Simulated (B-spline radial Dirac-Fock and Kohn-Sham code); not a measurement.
X-ray emission lines of No²⁴⁺

System: No²⁴⁺, [Xe] 4f14 5d10.

Calculated with a B-spline atomic structure program, using multi-electron Dirac-Fock with separately optimised hole states, Breit and Lamb-shift corrections added in first order. A line energy is the difference of two single-hole energies; the list is a selection of electric-dipole transitions between resolved j subshells. Correlation energy is missing from these numbers.

```
 line  energy (keV)  wavelength (Å)
 Kβ2'       147.740        0.083921
Kβ2''       147.315        0.084163
  Kβ1       143.486        0.086408
  Kβ3       141.959        0.087338
  Kα1       127.348        0.097358
  Kα2       120.943         0.10251
  Lγ4        28.992         0.42765
  Lγ6        28.159         0.44030
  Lγ3        27.772         0.44644
  Lγ2        27.347         0.45338
  Lγ1        27.121         0.45716
  Lγ5        26.164         0.47388
  Lβ3        23.518         0.52718
  Lβ1        23.224         0.53387
  Lβ4        21.991         0.56380
  Lβ5        21.774         0.56942
  Lβ7        21.400         0.57937
  Lβ2        20.791         0.59635
 Lβ15        20.716         0.59850
   Lη        20.570         0.60275
  Lβ6        19.759         0.62749
  Lα1        17.105         0.72486
  Lα2        16.819         0.73717
   Lℓ        14.165         0.87528
   Mγ        4.6525          2.6649
   Mβ        4.4002          2.8177
  Mα1        4.1351          2.9983
  Mα2        4.1146          3.0133
  Mζ1        3.2872          3.7718
  Mζ2        3.1477          3.9389
```
